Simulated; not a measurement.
Born–Oppenheimer molecular dynamics of C2H11GaSi (15 atoms, charge 0, multiplicity 1). It starts at the highest image of a converged band. Of that band: The profile has 2 maxima (images 2, 5) with wells between them (image 3): this band takes more than one step, which may be the mechanism or a detour left from its start path. A vibrational analysis at the climbing image gives one clearly imaginary mode, 1039i cm⁻¹: a first-order saddle point.

The calculation used RKS PBE/def2-SVP.

| Item | Value |
| --- | --- |
| ensemble | NVE (velocity Verlet) |
| time step | 0.5 fs |
| steps asked | 200 |
| starting velocities drawn for | 100 K |
| seed | 7479 |

Frames 5 fs apart, positions in Å, forces in eV/Å.

Velocities at 10 fs (Å/ps):

```
Ga -1.04 2.01 0.26
H -2.25 12.34 -23.54
C 1.43 -2.99 -1.88
H 1.62 -0.81 0.61
H -1.74 -5.64 -10.80
C 0.95 -0.43 1.88
H 10.52 -10.61 -12.46
H -9.79 1.46 11.07
H -5.35 10.22 2.15
H 7.02 -17.59 -0.83
Si 0.95 -1.78 1.36
H 3.23 7.97 -3.93
H 2.31 -3.27 2.71
H 3.23 1.53 -8.57
H 8.51 -43.91 -12.18
```

```xyz
15
Properties=species:S:1:pos:R:3:forces:R:3 time_fs=10 energy_less_start_eV=-0.096 T=157
Ga -0.162 -0.164 -0.130 0.23 1.15 0.35
H -0.105 0.562 1.385 -0.07 0.24 -0.30
C 1.574 0.267 -1.052 -0.20 -0.60 -0.39
H 1.795 -0.577 -1.741 -0.04 0.12 -0.13
H 1.438 1.160 -1.691 -0.26 0.08 -0.06
C 2.751 0.464 -0.120 0.47 -0.16 0.24
H 2.988 -0.474 0.422 0.17 -0.11 -0.06
H 3.683 0.796 -0.655 -0.35 -0.14 0.19
H 2.539 1.184 0.682 -0.04 0.43 0.14
H -1.667 -0.458 -0.420 -0.04 -0.20 -0.15
Si 0.323 -2.537 1.043 0.85 -0.07 0.28
H 0.246 -3.321 -0.243 -0.09 0.18 -0.03
H 1.717 -2.731 1.600 -0.11 -0.12 -0.07
H -0.651 -3.048 2.030 -0.37 -0.20 0.21
H 0.253 -0.887 1.401 -0.15 -0.60 -0.21
15
Properties=species:S:1:pos:R:3:forces:R:3 time_fs=15 energy_less_start_eV=-0.253 T=251
Ga -0.166 -0.151 -0.128 0.17 1.43 0.01
H -0.130 0.663 1.245 -0.17 0.44 0.12
C 1.579 0.248 -1.065 -0.18 -0.40 -0.36
H 1.806 -0.582 -1.762 0.09 -0.06 -0.14
H 1.405 1.128 -1.733 -0.07 -0.07 0.29
C 2.755 0.460 -0.104 -0.51 0.04 0.35
H 3.047 -0.512 0.360 -0.11 0.31 0.23
H 3.654 0.813 -0.620 0.40 0.21 -0.36
H 2.519 1.231 0.681 0.11 -0.52 -0.16
H -1.642 -0.577 -0.449 0.02 -0.30 -0.25
Si 0.331 -2.549 1.051 0.64 -2.55 0.44
H 0.250 -3.254 -0.269 -0.11 0.25 -0.11
H 1.715 -2.765 1.604 0.00 -0.22 -0.02
H -0.685 -3.070 2.017 -0.11 -0.13 -0.04
H 0.278 -1.131 1.315 -0.18 1.57 0.02
15
Properties=species:S:1:pos:R:3:forces:R:3 time_fs=20 energy_less_start_eV=-0.502 T=398
Ga -0.171 -0.134 -0.126 -0.30 1.19 -0.67
H -0.193 0.861 1.123 -0.22 0.17 0.06
C 1.581 0.219 -1.084 0.04 -0.68 0.21
H 1.833 -0.592 -1.808 0.01 0.08 0.13
H 1.353 1.095 -1.722 0.09 0.27 0.07
C 2.753 0.457 -0.087 0.39 0.11 -1.76
H 3.088 -0.498 0.352 -0.08 -0.06 0.37
H 3.667 0.855 -0.635 -0.57 -0.21 0.31
H 2.512 1.202 0.674 -0.17 0.17 0.55
H -1.602 -0.757 -0.532 0.45 0.04 -0.05
Si 0.345 -2.579 1.063 -0.17 -1.22 0.56
H 0.229 -3.134 -0.319 -0.04 0.06 -0.05
H 1.712 -2.846 1.605 0.10 -0.14 0.06
H -0.742 -3.119 1.994 0.35 0.15 -0.36
H 0.269 -1.088 1.236 0.12 0.07 0.55
15
Properties=species:S:1:pos:R:3:forces:R:3 time_fs=25 energy_less_start_eV=-0.547 T=426
Ga -0.176 -0.113 -0.126 -0.16 1.17 -0.52
H -0.308 1.090 1.007 -0.16 -0.49 -0.41
C 1.582 0.180 -1.100 -0.04 0.31 0.77
H 1.865 -0.593 -1.837 -0.02 -0.13 -0.07
H 1.326 1.103 -1.684 0.27 -0.17 0.11
C 2.753 0.456 -0.095 -1.07 -0.26 0.34
H 3.106 -0.478 0.414 -0.14 0.17 -0.21
H 3.608 0.876 -0.615 0.72 0.33 -0.32
H 2.480 1.169 0.740 0.01 -0.33 -0.58
H -1.471 -0.931 -0.627 0.24 0.23 0.10
Si 0.359 -2.620 1.079 0.37 0.84 -0.26
H 0.201 -2.998 -0.373 0.13 -0.03 0.28
H 1.725 -2.960 1.616 -0.14 -0.02 -0.03
H -0.740 -3.147 1.908 -0.28 -0.17 0.25
H 0.283 -0.997 1.284 0.28 -1.45 0.55
15
Properties=species:S:1:pos:R:3:forces:R:3 time_fs=30 energy_less_start_eV=-0.653 T=489
Ga -0.181 -0.088 -0.129 0.29 0.78 -0.39
H -0.458 1.214 0.809 -0.05 -0.53 -0.12
C 1.584 0.144 -1.101 0.26 0.09 0.81
H 1.887 -0.610 -1.866 -0.20 0.10 0.21
H 1.352 1.090 -1.632 0.01 0.06 -0.28
C 2.740 0.451 -0.105 0.46 -0.09 -0.83
H 3.099 -0.441 0.441 0.16 -0.36 -0.24
H 3.634 0.933 -0.621 -0.58 -0.38 0.45
H 2.435 1.100 0.722 -0.27 0.65 0.16
H -1.289 -1.056 -0.703 -0.26 0.09 0.11
Si 0.375 -2.656 1.093 0.07 -0.37 0.09
H 0.201 -2.870 -0.374 0.20 -0.17 0.07
H 1.714 -3.084 1.624 -0.06 -0.15 -0.02
H -0.782 -3.208 1.860 0.00 -0.16 0.05
H 0.354 -1.187 1.448 -0.03 0.44 -0.08
15
Properties=species:S:1:pos:R:3:forces:R:3 time_fs=35 energy_less_start_eV=-0.517 T=408
Ga -0.186 -0.060 -0.132 0.36 -0.28 -1.18
H -0.627 1.233 0.593 -0.16 0.25 0.54
C 1.590 0.112 -1.086 -0.13 0.87 0.31
H 1.868 -0.622 -1.860 -0.08 -0.28 0.00
H 1.384 1.073 -1.631 -0.12 -0.24 -0.13
C 2.730 0.444 -0.123 -0.53 -0.31 1.22
H 3.116 -0.459 0.410 -0.06 0.11 -0.12
H 3.591 0.940 -0.566 0.57 0.30 -0.46
H 2.352 1.127 0.694 0.30 -0.25 -0.37
H -1.158 -1.155 -0.749 -0.33 0.18 0.22
Si 0.392 -2.695 1.108 -0.40 -0.97 0.58
H 0.248 -2.782 -0.360 0.20 -0.22 -0.16
H 1.689 -3.241 1.626 0.02 -0.16 0.00
H -0.822 -3.301 1.824 0.46 0.10 -0.28
H 0.423 -1.295 1.612 -0.10 0.90 -0.17
15
Properties=species:S:1:pos:R:3:forces:R:3 time_fs=40 energy_less_start_eV=-0.418 T=349
Ga -0.190 -0.033 -0.140 -0.13 -0.18 -0.99
H -0.824 1.281 0.484 0.13 -0.15 0.32
C 1.593 0.095 -1.067 -0.49 0.34 -0.59
H 1.824 -0.682 -1.835 -0.09 -0.05 0.39
H 1.391 1.014 -1.667 -0.13 0.02 -0.13
C 2.716 0.433 -0.126 1.15 0.35 -0.14
H 3.129 -0.470 0.361 -0.01 -0.01 0.33
H 3.607 0.971 -0.577 -0.51 -0.40 -0.01
H 2.320 1.133 0.622 0.17 0.12 0.59
H -1.104 -1.210 -0.743 -0.27 0.30 0.30
Si 0.406 -2.741 1.128 0.58 0.64 0.32
H 0.344 -2.745 -0.368 0.19 -0.18 0.21
H 1.662 -3.428 1.627 -0.14 0.17 0.01
H -0.780 -3.383 1.736 -0.33 -0.10 0.11
H 0.467 -1.234 1.722 -0.13 -0.86 -0.72
15
Properties=species:S:1:pos:R:3:forces:R:3 time_fs=45 energy_less_start_eV=-0.515 T=407
Ga -0.194 -0.006 -0.151 -0.67 0.29 -0.62
H -0.987 1.297 0.453 0.55 -0.51 0.09
C 1.586 0.086 -1.056 -0.76 0.36 -0.25
H 1.764 -0.768 -1.736 0.06 -0.19 0.10
H 1.371 0.950 -1.732 0.09 0.00 -0.01
C 2.719 0.427 -0.125 0.18 0.29 0.60
H 3.134 -0.474 0.376 -0.07 0.12 0.14
H 3.560 0.942 -0.613 0.36 0.06 -0.26
H 2.341 1.142 0.649 0.36 -0.24 0.04
H -1.115 -1.201 -0.669 -0.27 0.07 0.19
Si 0.425 -2.783 1.150 0.29 -0.20 -0.07
H 0.483 -2.751 -0.340 0.06 -0.16 0.03
H 1.610 -3.580 1.633 0.05 0.25 0.19
H -0.794 -3.478 1.661 -0.20 0.13 0.00
H 0.482 -1.330 1.683 -0.04 -0.27 -0.18
15
Properties=species:S:1:pos:R:3:forces:R:3 time_fs=50 energy_less_start_eV=-0.530 T=415
Ga -0.200 0.021 -0.164 -0.76 -0.21 -0.53
H -1.033 1.213 0.454 0.30 0.19 0.33
C 1.566 0.083 -1.051 -0.26 -0.14 0.25
H 1.714 -0.878 -1.601 0.06 0.32 0.06
H 1.370 0.887 -1.802 0.24 -0.09 0.01
C 2.729 0.428 -0.117 0.31 0.25 -0.17
H 3.126 -0.459 0.420 0.03 -0.10 -0.20
H 3.563 0.906 -0.688 -0.02 -0.18 0.33
H 2.433 1.119 0.701 0.03 0.22 -0.15
H -1.185 -1.175 -0.551 -0.05 -0.09 0.06
Si 0.445 -2.828 1.172 -0.43 -1.94 -0.63
H 0.638 -2.796 -0.304 -0.05 -0.17 -0.14
H 1.570 -3.674 1.686 0.18 0.20 0.35
H -0.848 -3.541 1.587 0.35 0.45 -0.18
H 0.487 -1.452 1.610 0.06 1.29 0.62
15
Properties=species:S:1:pos:R:3:forces:R:3 time_fs=55 energy_less_start_eV=-0.597 T=455
Ga -0.209 0.047 -0.179 -1.01 -0.69 -0.10
H -1.009 1.169 0.533 0.09 0.58 0.41
C 1.540 0.079 -1.040 0.57 0.13 0.69
H 1.680 -0.933 -1.464 0.11 0.04 -0.29
H 1.423 0.808 -1.872 0.15 -0.04 -0.02
C 2.743 0.432 -0.110 -0.07 -0.13 -0.29
H 3.123 -0.464 0.425 -0.01 -0.14 -0.19
H 3.583 0.844 -0.709 0.06 -0.03 0.16
H 2.537 1.140 0.721 -0.22 0.25 -0.26
H -1.265 -1.164 -0.419 0.28 0.04 -0.09
Si 0.464 -2.885 1.189 0.60 0.58 -0.43
H 0.782 -2.881 -0.289 -0.12 -0.09 0.21
H 1.564 -3.716 1.816 -0.11 0.30 0.22
H -0.845 -3.513 1.480 -0.32 0.00 0.08
H 0.502 -1.372 1.645 0.01 -0.82 -0.09
15
Properties=species:S:1:pos:R:3:forces:R:3 time_fs=60 energy_less_start_eV=-0.639 T=480
Ga -0.221 0.072 -0.194 -1.46 0.08 0.89
H -0.947 1.236 0.691 0.48 -0.17 -0.25
C 1.526 0.076 -1.018 1.28 0.09 -0.10
H 1.670 -0.965 -1.383 0.03 0.13 -0.16
H 1.509 0.717 -1.937 -0.09 -0.05 0.26
C 2.755 0.434 -0.108 -0.24 -0.26 -0.13
H 3.116 -0.494 0.391 -0.14 0.17 0.18
H 3.623 0.776 -0.702 0.03 0.11 -0.19
H 2.592 1.210 0.681 -0.18 -0.22 -0.27
H -1.285 -1.144 -0.308 0.27 0.09 -0.26
Si 0.486 -2.940 1.202 0.33 0.79 0.16
H 0.899 -2.986 -0.239 -0.04 -0.04 0.00
H 1.535 -3.694 1.997 -0.25 0.10 0.01
H -0.896 -3.474 1.386 -0.02 -0.07 0.08
H 0.520 -1.435 1.672 0.00 -0.75 -0.24
15
Properties=species:S:1:pos:R:3:forces:R:3 time_fs=65 energy_less_start_eV=-0.562 T=435
Ga -0.238 0.097 -0.206 -0.65 0.57 1.18
H -0.784 1.278 0.801 0.30 -0.30 -0.45
C 1.536 0.075 -0.997 1.03 -0.36 -0.42
H 1.668 -0.975 -1.341 -0.01 -0.03 -0.02
H 1.575 0.626 -1.957 -0.23 0.38 -0.03
C 2.764 0.430 -0.111 0.26 -0.19 -0.92
H 3.083 -0.495 0.400 0.02 0.11 0.50
H 3.661 0.729 -0.726 -0.47 -0.10 0.12
H 2.603 1.254 0.598 -0.14 0.09 0.33
H -1.250 -1.111 -0.258 -0.13 -0.16 -0.35
Si 0.511 -2.989 1.216 -0.56 -1.13 -0.04
H 1.008 -3.104 -0.186 0.07 -0.06 -0.10
H 1.453 -3.653 2.183 -0.11 -0.29 -0.08
H -0.948 -3.451 1.312 0.59 -0.04 0.03
H 0.538 -1.622 1.659 0.02 1.51 0.25
```

Of the whole run (100 fs, mean temperature of the second half 462 K): The conserved energy stayed within 0.048 meV per atom of its start (net change -0.0093 meV per atom), so the integration is sound. The kinetic energy rose, since the run started high on the potential surface and went downhill. It ends in pieces (C2H7Ga + H4Si), so much of that is their flight and rotation, not heat. A run of 0.1 ps of so small a system gives no equilibrium averages. The orbitals stay closed-shell, which can raise the energy where a bond breaks towards radicals; this wasn't checked here.

Run time: 3.6 min on 4 threads of AMD EPYC 9B14 (Zen 4), with other jobs on the host, peak memory 0.22 GiB.
